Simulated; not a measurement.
A set of 12 reactions (ligand exchange), with CCSD(T)/CBS values in kJ/mol:

```csv
reaction,ΔE
`B[NH][GaH2]` + `CCCO` → `BOCCC` + `[NH2][GaH2]`,-19.7
`C=[C]([GaH2])[InH2]` + `C[S][AlH][OH]` → `C[S][AlH][O][InH2]` + `C=[CH][GaH2]`,-69.4
`[OH][Ge][O][SiH3]` + `O[SiH](O)Br` → `O[SiH](Br)O[SiH3]` + `[OH][Ge][OH]`,2.1
`CBC[SiH2]O` + H–F → `CBF` + `C[SiH2]O`,-126.4
`C=[C]([AlH2])[SiH2]O` + `O[SiH2]F` → `O[SiH2]O[SiH2]F` + `C=[CH][AlH2]`,-115.1
`BC[SiH2]O` + `[SiH3][GaH][SH]` → `B[S][GaH][SiH3]` + `C[SiH2]O`,-65.7
`CC(C)[NH][Zr]([F])([F])[F]` + `N=C=O` → `O=C=[N][Zr]([F])([F])[F]` + `CC(C)N`,-54.9
`[SiH3][SiH]1[CH2][GeH2]1` + `[OH][Ge][Cl]` → `[SiH3][O][Ge][Cl]` + `[CH2]1[SiH2][GeH2]1`,-81.5
`[OH][GeH2][SiH](O)O` + `S[SiH2]Cl` → `O[SiH](O)S[SiH2]Cl` + `[OH][GeH3]`,-66.7
`[SiH3][SiH]1[CH2][GeH2]1` + `CCBS` → `CCBS[SiH3]` + `[CH2]1[SiH2][GeH2]1`,-36.1
`FBBCl` + `B[SiH2]O` → `B[SiH2]OBF` + `BCl`,-181.5
`C=[CH][InH][Cl]` + NH₃ → `[NH2][InH][Cl]` + `C=C`,-22.7
```

Computed with an electronic-structure code on PBE0-D4/def2-TZVP structures; ΔE is electronic, products minus reactants. CBS: MP2 limit from def2 TZ/QZ plus the TZ coupled-cluster correction, frozen cores. This one scheme is used for every species. DFT in def2-TZVPP. B3LYP here is the variant with VWN-RPA as its local correlation; programs differ in this. Elements past krypton have def2 core potentials. For Br, Ga, Ge, In, Zr outer-core shells are correlated without core-valence functions, which leaves a few kJ/mol of doubt a bond. Scalar relativity is left out up to krypton. Each species was taken in one conformer, which may not be the lowest.

Task: Give the mean, mean absolute and largest difference (level minus CCSD(T)/CBS, kJ/mol) for: r2SCAN-D4, PBE0-D4, ωB97X-V, r2SCAN, B3LYP, HF/def2-TZVPP, MP2/def2-TZVPP, SCS-MP2/def2-TZVPP, CCSD(T)/def2-TZVPP, HF/def2-QZVPP, MP2/def2-QZVPP, SCS-MP2/def2-QZVPP, HF/CBS(def2), MP2/CBS(def2). (An estimate is asked.)

Result: Computed: 
| level | mean | mean absolute | largest |
| --- | --- | --- | --- |
| r2SCAN-D4 | 0.2 | 2.7 | -8.3 |
| PBE0-D4 | 4.8 | 5.2 | 17.6 |
| ωB97X-V | -0.6 | 2.2 | -9.0 |
| r2SCAN | -0.1 | 3.1 | -10.4 |
| B3LYP | -2.8 | 5.8 | -20.8 |
| HF/def2-TZVPP | -13.3 | 14.7 | -33.2 |
| MP2/def2-TZVPP | -0.9 | 3.9 | -7.5 |
| SCS-MP2/def2-TZVPP | -3.2 | 4.1 | -11.0 |
| CCSD(T)/def2-TZVPP | 0.4 | 1.8 | -4.2 |
| HF/def2-QZVPP | -14.3 | 15.5 | -33.9 |
| MP2/def2-QZVPP | -1.4 | 3.5 | -8.1 |
| SCS-MP2/def2-QZVPP | -3.8 | 4.0 | -11.3 |
| HF/CBS(def2) | -14.4 | 15.6 | -33.9 |
| MP2/CBS(def2) | -1.3 | 3.5 | -8.2 |

The largest T1 diagnostic in the set is 0.018, for `O=C=[N][Zr]([F])([F])[F]` (customary mark 0.02).

CCSD(T)/CBS is a level of theory with its own doubt, and the functionals carry their triple-zeta basis error, so these figures describe this set and don't rank the functionals.

Wall times of runs on species here (2 to 16 atoms): PBE0-D4/def2-TZVPP single point (45 runs), 0.15 to 15 s each on 2 to 4 threads, plus one NVIDIA H100 GPU for one of the runs; wB97X-V/def2-TZVPP single point (45 runs), 0.4 to 27 s each on 2 to 4 threads, plus one NVIDIA H100 GPU for one of the runs; PBE0-D4/def2-TZVP relaxation (45 runs), 0.76 s to 4.5 min each on 2 to 4 threads, plus one NVIDIA H100 GPU for 4 of the runs; PBE0-D4/def2-TZVP vibrational analysis (40 runs), 1.2 s to 6.4 min each on 2 to 4 threads, plus one NVIDIA H100 GPU for 2 of the runs. They ran on various AMD EPYC, Arm Neoverse and Intel Xeon processors (where recorded). Some hosts and some GPUs were shared, so the times are rough. The program was a development build.
